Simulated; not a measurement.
The numbers below are computed, except where a source is named.
Cf, configuration [Rn] 5f10 7s2 (the NIST ground configuration). Level of theory: Dirac Kohn-Sham, BLYP, spin-unpolarised, spherical densities, point nucleus; open shells are shared between the two j in proportion to 2j + 1 (a radial shooting solver on a logarithmic mesh with Libxc functionals).

Unscreened Slater integrals over Kohn-Sham orbitals (hartree). Large and small components are both included.

integral            value
F0(5f7/2,5f7/2)   0.74846
F2(5f7/2,5f7/2)   0.36152
F4(5f7/2,5f7/2)   0.23337
F6(5f7/2,5f7/2)   0.17047
F0(5f7/2,7s1/2)   0.29396
G3(5f7/2,7s1/2)  0.016895
F0(5f7/2,5f5/2)   0.76368
F2(5f7/2,5f5/2)   0.36998
F4(5f7/2,5f5/2)   0.23916
G2(5f7/2,5f5/2)   0.36939
G4(5f7/2,5f5/2)   0.23887
G6(5f7/2,5f5/2)   0.17463
F0(5f7/2,6p3/2)   0.58449
F2(5f7/2,6p3/2)   0.24974
G2(5f7/2,6p3/2)   0.16445
G4(5f7/2,6p3/2)   0.11975
F0(7s1/2,7s1/2)   0.23016
F0(7s1/2,5f5/2)   0.29501
G3(7s1/2,5f5/2)  0.015118
F0(7s1/2,6p3/2)   0.28570
G1(7s1/2,6p3/2)  0.033813
F0(5f5/2,5f5/2)   0.77964
F2(5f5/2,5f5/2)   0.37924
F4(5f5/2,5f5/2)   0.24560
F0(5f5/2,6p3/2)   0.59156
F2(5f5/2,6p3/2)   0.24820
G2(5f5/2,6p3/2)   0.15730
G4(5f5/2,6p3/2)   0.11555
F0(6p3/2,6p3/2)   0.51622
F2(6p3/2,6p3/2)   0.27984

Time and hardware: the run behind this needed 0.22 s of wall time on one thread of Arm Neoverse V2. The host was shared with other jobs, which can slow a run.
